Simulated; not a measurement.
The numbers below are computed, except where a source is named.
Species: Po XLVIII. Configuration: [Kr] 4d1 (the NIST ground configuration).

Code: a radial shooting solver on a logarithmic mesh with Libxc functionals. Model: scalar-relativistic Kohn-Sham, MS2 meta-GGA, spin-polarised, spherical densities, finite nucleus; open shells are filled with parallel spins first (spin-orbit coupling, left out, can overturn this in heavy ions); meta-GGA in the generalised Kohn-Sham scheme; Fermi nuclear charge, rms radius 5.5628 fm.

Energy parts (eV):
part                       energy
total                  -561844.59
kinetic                 644799.71
electron-nucleus      -1311655.67
Hartree                 113352.99
exchange-correlation     -8341.62

Orbitals (lengths in bohr, moments of r in powers of bohr; <r^-3> diverges for s and p1/2; r(max) is where P^2 peaks):
| orbital | occ. | eigenvalue (eV) | r(max) | <r^-3> | <1/r> | <r^2> |
|---|---|---|---|---|---|---|
| 1s up | 1 | -95642.67 | 0.009475 | - | 105.2 | 0.0003355 |
| 1s down | 1 | -95642.61 | 0.009475 | - | 105.2 | 0.0003355 |
| 2s up | 1 | -19216.29 | 0.05520 | - | 24.76 | 0.005062 |
| 2s down | 1 | -19215.24 | 0.05519 | - | 24.76 | 0.005061 |
| 2p up | 3 | -16739.07 | 0.04622 | 32600 | 21.55 | 0.004349 |
| 2p down | 3 | -16738.06 | 0.04621 | 32600 | 21.55 | 0.004349 |
| 3s up | 1 | -6383.212 | 0.1547 | - | 9.302 | 0.03169 |
| 3s down | 1 | -6383.215 | 0.1547 | - | 9.302 | 0.03168 |
| 3p up | 3 | -5670.718 | 0.1551 | 7889 | 8.381 | 0.03278 |
| 3p down | 3 | -5670.326 | 0.1551 | 7890 | 8.382 | 0.03276 |
| 3d up | 5 | -4987.185 | 0.1262 | 944.9 | 7.841 | 0.02690 |
| 3d down | 5 | -4985.948 | 0.1263 | 944.7 | 7.840 | 0.02690 |
| 4s up | 1 | -2966.963 | 0.3304 | - | 4.452 | 0.1267 |
| 4s down | 1 | -2962.409 | 0.3303 | - | 4.450 | 0.1268 |
| 4p up | 3 | -2702.836 | 0.3428 | 2584 | 4.102 | 0.1369 |
| 4p down | 3 | -2698.281 | 0.3427 | 2580 | 4.100 | 0.1370 |
| 4d up | 1 | -2430.017 | 0.3362 | 305.3 | 3.844 | 0.1361 |
| 4d down | 0 | -2425.227 | 0.3361 | 305.3 | 3.844 | 0.1362 |

The highest occupied level is 4d up at -2430.0 eV. For comparison, the ionisation energy in NIST's Atomic Spectra Database is 2480 eV (theoretical). In exact Kohn-Sham theory the highest level is minus the ionisation energy; the functional's error, spin-orbit coupling or QED terms that a run lacks, the filling of open shells and the uncertainty of a tabulated value can all part the two.

Timing: the calculation behind this took 0.23 s of wall time on one thread (processor not recorded).
